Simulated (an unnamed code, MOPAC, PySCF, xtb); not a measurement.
Energy landscape of H₂N (cation, charge +1), singlet (an excited state: the ground state is a triplet): symmetric bend, bond length relaxed. Scanned: H-N-H angle. Other coordinates (N-H bond length) were minimised at B3LYP/def2-TZVP.

Levels of theory: RMP2/6-31G* = restricted MP2 (frozen core)/6-31G*, spherical d (PySCF); PM7, restricted, heats of formation (MOPAC); GFN1-xTB (xtb); CCSD(T)/aug-cc-pVQZ = unnamed code with CCSD(T) on RHF/aug-cc-pVQZ, frozen core.

Energies relative to the lowest point of each profile, in eV; the last columns give the difference from CCSD(T):

| a / ° | RMP2/6-31G* | PM7 | GFN1-xTB | CCSD(T)/aug-cc-pVQZ | RMP2/6-31G* − CCSD(T)/aug-cc-pVQZ | PM7 − CCSD(T)/aug-cc-pVQZ | GFN1-xTB − CCSD(T)/aug-cc-pVQZ |
|---|---|---|---|---|---|---|---|
| 180 | 1.168 | 0.767 | 0.573 | 0.888 | 0.279 | -0.121 | -0.315 |
| 169.60 | 1.108 | 0.722 | 0.566 | 0.857 | 0.251 | -0.136 | -0.291 |
| 161.60 | 0.988 | 0.630 | 0.525 | 0.786 | 0.201 | -0.156 | -0.261 |
| 153.60 | 0.820 | 0.505 | 0.439 | 0.674 | 0.145 | -0.169 | -0.235 |
| 145.60 | 0.624 | 0.363 | 0.328 | 0.530 | 0.094 | -0.167 | -0.202 |
| 137.60 | 0.424 | 0.223 | 0.213 | 0.370 | 0.053 | -0.147 | -0.157 |
| 129.60 | 0.241 | 0.105 | 0.112 | 0.218 | 0.023 | -0.113 | -0.106 |
| 121.60 | 0.098 | 0.026 | 0.037 | 0.094 | 0.004 | -0.067 | -0.057 |
| 113.60 | 0.012 | 0.000 | 0.000 | 0.016 | -0.004 | -0.016 | -0.016 |
| 105.60 | 0.000 | 0.037 | 0.012 | 0.000 | 0.000 | 0.037 | 0.012 |
| 97.60 | 0.075 | 0.146 | 0.083 | 0.059 | 0.016 | 0.087 | 0.024 |
| 89.60 | 0.247 | 0.329 | 0.222 | 0.203 | 0.044 | 0.127 | 0.019 |
| 81.60 | 0.525 | 0.590 | 0.438 | 0.439 | 0.086 | 0.151 | -0.001 |
| 73.60 | 0.910 | 0.925 | 0.740 | 0.772 | 0.138 | 0.153 | -0.032 |
| 65.60 | 1.401 | 1.334 | 1.136 | 1.205 | 0.197 | 0.129 | -0.069 |
| 60 | 1.806 | 1.663 | 1.472 | 1.566 | 0.240 | 0.097 | -0.094 |

RMP2/6-31G* is furthest from CCSD(T)/aug-cc-pVQZ at 180 (0.279 eV, above); its mean absolute difference over the points is 0.111 eV.

PM7 is furthest from CCSD(T)/aug-cc-pVQZ at 153.60 (-0.169 eV, below); its mean absolute difference over the points is 0.117 eV.

GFN1-xTB is furthest from CCSD(T)/aug-cc-pVQZ at 180 (-0.315 eV, below); its mean absolute difference over the points is 0.118 eV.

At 180° this singlet becomes one component of a degenerate ¹Δg state, which needs two configurations. A single closed-shell determinant breaks that symmetry, so at and near linearity RMP2 and CCSD(T) on RHF are themselves unreliable, and the differences there are not errors against an exact curve.
